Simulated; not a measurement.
Sb I, configuration [Kr] 4d10 5s2 5p3. All-electron calculation, Dirac Kohn-Sham, LDA (Slater exchange, Perdew-Wang correlation), spin-unpolarised, spherical densities, finite nucleus; open shells fill j = l - 1/2 first; Fermi nuclear charge, rms radius 4.6802 fm. Program: a radial shooting solver on a logarithmic mesh with Libxc functionals.

Normalised radial functions P(r) = r R(r) (large component), r in bohr:

```
   r/bohr * 5s1/2 (the largest magnitude, 0.761, reaches the edge; | marks zero)
 0.001136                             |*
 0.001764                             |*
 0.002738                             | *
 0.004252                             | *
 0.006602                             |  *
  0.01025                             |   *
  0.01592                             |   *
  0.02471                             | *
  0.03837                            *|
  0.05958                        *    |
  0.09251                       *     |
   0.1436                             *
    0.223                             |       *
   0.3463                             |  *
   0.5377                 *           |
   0.8349                      *      |
    1.296                             |                 *
    2.013                             |                          *
    3.101                             |               *
    4.814                             |   *
    7.475                             *
```

5s1/2: eigenvalue -12.898 eV, 4 radial nodes at r = 0.0355, 0.141, 0.379, 0.948 bohr, <r> = 2.22 bohr, 90 % of the charge inside 3.29 bohr.

The run behind this took 0.11 s on one thread of Arm Neoverse V2. The host was shared, so the time is rough.
